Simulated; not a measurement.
`[Li-]1[O]C=CC=[O+]1` + HCl → `[Li][Cl]` + `O=C/C=C\O` at 700 K and 1 bar (ligand exchange at a Li–O bond).

Isolated molecules relaxed with PBE0-D4/def2-TZVP; ΔE leaves out vibrations. CCSD(T)/CBS is the MP2 limit (def2-TZVPP, def2-QZVPP) plus CCSD(T) − MP2 in def2-TZVPP, frozen cores. This one scheme is used for every species. For Li outer-core shells are correlated without core-valence functions, which leaves a few kJ/mol of doubt a bond. One conformer a species, not always the lowest.

| species | CCSD(T)/CBS energy (Eh) | H − E (kJ/mol) | S (J/(mol·K)) |
| --- | --- | --- | --- |
| `[Li-]1[O]C=CC=[O+]1` | -273.87736 | 218.1 | 399.1 |
| HCl | -460.38127 | 38.4 | 211.8 |
| `[Li][Cl]` | -467.35841 | 27.0 | 242.3 |
| `O=C/C=C\O` | -266.88308 | 235.0 | 375.8 |

H − E and S are ideal-gas, rigid-rotor, harmonic terms from PBE0-D4/def2-TZVP, for one conformer and one mirror image of each species. 1 Eh = 2625.50 kJ/mol, R = 8.31446 J/(mol·K).

By hand: ΔE, ΔH, ΔS and ΔG.

ΔE = (-467.35841) + (-266.88308) − (-273.87736) − (-460.38127) = 0.01714 Eh = 45.0 kJ/mol. Δ(H − E) = 27.0 + 235.0 − 218.1 − 38.4 = 5.5, so ΔH = 50.5 kJ/mol. ΔS = 242.3 + 375.8 − 399.1 − 211.8 = 7.2 J/(mol·K). ΔG = 50.5 − 700 × (7.2)/1000 = 45.5 kJ/mol.

By hand: the equilibrium constant, and the temperature at which ΔG would vanish if ΔH and ΔS stayed fixed.

log₁₀ K = −ΔG/(RT ln 10) = -3.4. ΔG = 0 at ΔH/ΔS = 7014 K, far beyond where these terms or the molecules hold.

The number of gas molecules stays the same, so ΔS is small and ΔH decides. A doubt of 5 kJ/mol in ΔE shifts log₁₀ K by 0.4 here. Other conformers and mirror images would add mixing entropy, several J/(mol·K) or more a flexible species. These are equilibria of isolated gas molecules and say nothing of rates. Largest T1 diagnostic: 0.018 (customary marks: 0.02 for closed shells, 0.045 for open ones).

Wall times of runs on species here (2 to 9 atoms): PBE0-D4/def2-TZVPP single point (4 runs), 0.2 to 3.7 s each on 2 threads; CCSD(T)/def2-TZVPP single point (4 runs), 0.25 to 42 s each on 2 threads, plus one NVIDIA H100 GPU for one of the runs; PBE0-D4/def2-TZVP relaxation (4 runs), 0.65 to 27 s each on 2 threads; PBE0-D4/def2-TZVP vibrational analysis (4 runs), 1.5 s to 3.9 min each on 2 threads. The processor was AMD EPYC 7R13 (where recorded). Some hosts and some GPUs were shared, and the program was a development build.
